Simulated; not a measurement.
Ideal-gas functions of `O[SiH]1[S][Al]1[Cl]` at 600 K and 1 bar, from a frequency run at PBE0-D4/def2-TZVP.

Molar mass 140.6 g/mol, point group C1 (symmetry number 1), electronic degeneracy 1, moments of inertia 118.714, 512.621, 595.491 u Å². Harmonic wavenumbers (cm⁻¹, unscaled): 91, 116, 185, 223, 300, 311, 387, 502, 657, 670, 782, 885, 924, 2245, 3912.

Use S(trans) = R[1.5 ln M + 2.5 ln T − 1.1517]; rotational temperatures θ = 24.2544 K / I; S(rot) = R[ln(√π/σ · √(T³/θAθBθC)) + 1.5]; for each mode x = 1.438777 ν̃/T, S = R[x/(eˣ − 1) − ln(1 − e⁻ˣ)] and H = RT x/(eˣ − 1); 1 cm⁻¹ = 0.0119627 kJ/mol; R = 8.31446 J/(mol·K).

Question: By hand: the entropy, in J/(mol·K).

Answer: Translation 185.1. Rotation: θ = 0.2043, 0.0473, 0.0407 K, giving 129.6. Vibration, mode by mode: 20.99, 18.98, 15.14, 13.62, 11.23, 10.94, 9.23, 7.26, 5.34, 5.21, 4.21, 3.46, 3.22, 0.24, 0.01, in all 129.1. Electronic 0.0. Sum 443.8 J/(mol·K).

Question: By hand: H − E and G − E in kJ/mol, counted from the electronic energy.

Answer: Zero-point energy ½ × 12190 × 0.0119627 = 72.9; thermal vibration 37.6; translation, rotation and pV give 4 RT = 20.0. H − E = 130.5 kJ/mol, and G − E = 130.5 − 600 × 443.8/1000 = -135.8 kJ/mol.

Vibration gives 29 % of the entropy, 40.0 J/(mol·K) of it from the modes under 150 cm⁻¹: soft modes count most, and the harmonic formula is weakest for them. The sum counts one conformer and one mirror image; others add a mixing term.

Wall times of runs on this molecule (7 atoms): PBE0-D4/def2-TZVP relaxation, 53 s; PBE0-D4/def2-TZVP vibrational analysis, 2.5 min. They ran on 2 threads of Arm Neoverse V2. The hosts were shared, so the times are rough. The program was a development build.
